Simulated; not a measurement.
`CBP` + `C#C[SiH2]B(C)F` → `CBB(C)F` + `C#C[SiH2]P`  (redistribution)

Isolated molecules relaxed with PBE0-D4/def2-TZVP; ΔE leaves out vibrations. CCSD(T)/CBS is the MP2 limit (def2-TZVPP, def2-QZVPP) plus CCSD(T) − MP2 in def2-TZVPP, frozen cores. DFT in def2-TZVPP. Each species was taken in one conformer, which may not be the lowest.

```csv
level,ΔE (kJ/mol)
PBE-D4,16.5
r2SCAN-D4,15.6
PBE0-D4,13.3
ωB97M-V,10.1
PBE,15.9
CCSD/def2-TZVPP,10.6
HF/CBS(def2),4.8
CCSD/CBS(def2),9.4
```

**Question.** What does CCSD(T)/CBS give? (Estimate.)

**Answer.** The calculation gave: +11.5 kJ/mol. The listed levels differ from it by 5.0, 4.1, 1.8, -1.4, 4.4, -0.9, -6.7, -2.1 kJ/mol.

Largest T1 diagnostic among the species: 0.015.

From PBE to PBE0 (25 % exact exchange), in def2-TZVPP and without D4, ΔE moves by −3.1 kJ/mol. In def2-TZVPP, CCSD(T) changes the Hartree–Fock value by +7.9 kJ/mol (the triples alone add +2.1 kJ/mol) and MP2 changes it by +6.6 kJ/mol.

CCSD(T)/CBS has its own doubt, a few kJ/mol and more with outer-core shells, so smaller differences from it don't rank the levels.

Wall times of runs on species here (9 to 12 atoms): PBE-D4/def2-TZVPP single point (4 runs), 1.9 to 3.5 s each on 2 to 4 threads; PBE0-D4/def2-TZVP vibrational analysis (2 runs), 62 s to 2.7 min each on 2 threads. They ran on various Arm Neoverse and Intel Xeon processors. The hosts were shared with other jobs. The program was a development build.
